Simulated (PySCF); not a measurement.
**Bond length, frequency and bond energy of AtN by level of theory**

State: triplet, unpaired electrons π ↑↑. Set-up: At x2c-TZVPPall, N x2c-TZVPPall; spin-free X2C with a Gaussian nucleus (PySCF 2.14). De refers to At + N in their high-spin ground configurations, without counterpoise correction. The functionals are run spin-unrestricted. A positive dipole means At(−)N(+).

```json
{"Level": "ROHF", "Re (Å)": "2.115", "ωe (cm⁻¹)": "586", "De (eV)": "-0.53", "μ (D)": "-1.34"}
{"Level": "ROHF-MP2", "Re (Å)": "2.074", "ωe (cm⁻¹)": "569", "De (eV)": "1.29", "μ (D)": "n/a"}
{"Level": "ROHF-SCS-MP2", "Re (Å)": "2.091", "ωe (cm⁻¹)": "553", "De (eV)": "1.28", "μ (D)": "n/a"}
{"Level": "ROHF-CCSD", "Re (Å)": "2.087", "ωe (cm⁻¹)": "556", "De (eV)": "1.24", "μ (D)": "n/a"}
{"Level": "ROHF-CCSD(T)", "Re (Å)": "2.091", "ωe (cm⁻¹)": "545", "De (eV)": "1.49", "μ (D)": "n/a"}
{"Level": "PBE", "Re (Å)": "2.067", "ωe (cm⁻¹)": "591", "De (eV)": "2.46", "μ (D)": "-2.23"}
{"Level": "TPSS", "Re (Å)": "2.078", "ωe (cm⁻¹)": "580", "De (eV)": "2.24", "μ (D)": "-2.05"}
{"Level": "r²SCAN", "Re (Å)": "2.068", "ωe (cm⁻¹)": "585", "De (eV)": "1.97", "μ (D)": "-1.98"}
{"Level": "B3LYP", "Re (Å)": "2.079", "ωe (cm⁻¹)": "575", "De (eV)": "1.93", "μ (D)": "-2.07"}
{"Level": "PBE0", "Re (Å)": "2.062", "ωe (cm⁻¹)": "591", "De (eV)": "1.87", "μ (D)": "-1.97"}
{"Level": "MN15", "Re (Å)": "2.059", "ωe (cm⁻¹)": "571", "De (eV)": "1.63", "μ (D)": "-2.00"}
{"Level": "M06-2X", "Re (Å)": "2.086", "ωe (cm⁻¹)": "546", "De (eV)": "1.30", "μ (D)": "-1.65"}
{"Level": "LC-ωPBE", "Re (Å)": "2.046", "ωe (cm⁻¹)": "601", "De (eV)": "1.53", "μ (D)": "-2.02"}
```

The bond length runs from 2.046 Å (LC-ωPBE) to 2.115 Å (ROHF). De spans -0.53 eV (ROHF, mean field) to 2.46 eV (PBE, GGA). Correlation at CCSD(T) changes the Hartree–Fock bond energy by +2.02 eV; the triples alone change it by +0.25 eV.

Correlated steps freeze 35 core orbitals. Spin–orbit coupling is left out, which matters for elements this heavy, above all for dissociation energies. A negative De means that the minimum lies above the separated atoms at that level. The state is the lowest determinant that a PBE0 search found; another state may lie lower at other levels.

The whole job (state search and all levels along the bond) took about 19 min on 2 threads of Arm Neoverse V1 (shared host), peak memory 4.1 GiB.
